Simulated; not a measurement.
Values are calculated unless marked as measured or tabulated.
All-electron atom: Lu V in [Xe] 4f13 (the NIST ground configuration). Code: a radial shooting solver on a logarithmic mesh with Libxc functionals. Model: Dirac Kohn-Sham, LDA (Slater exchange, Perdew-Wang correlation), spin-unpolarised, spherical densities, finite nucleus; open shells fill j = l - 1/2 first; Fermi nuclear charge, rms radius 5.37 fm.

Spin-orbit splittings of the eigenvalues, e(l+1/2) - e(l-1/2), with zeta = 2 splitting/(2l+1) and mean radii in bohr:

shell,occ.,splitting (eV),zeta (eV),<r> j=l-1/2,<r> j=l+1/2
2p,6,1116,744.1,0.06743,0.07504
3p,6,238.0,158.6,0.2021,0.2164
3d,10,52.00,20.80,0.1899,0.1943
4p,6,54.54,36.36,0.4845,0.5172
4d,10,9.991,3.996,0.5394,0.5508
4f,13,1.615,0.4613,0.6772,0.6882
5p,6,7.789,5.193,1.259,1.352
5d,0,0.8020,0.3208,1.793,1.829
5f,0,0.04876,0.01393,3.565,3.582
6p,0,1.593,1.062,2.942,3.100

The run behind this took 0.13 s (wall time) on one thread (processor not recorded).
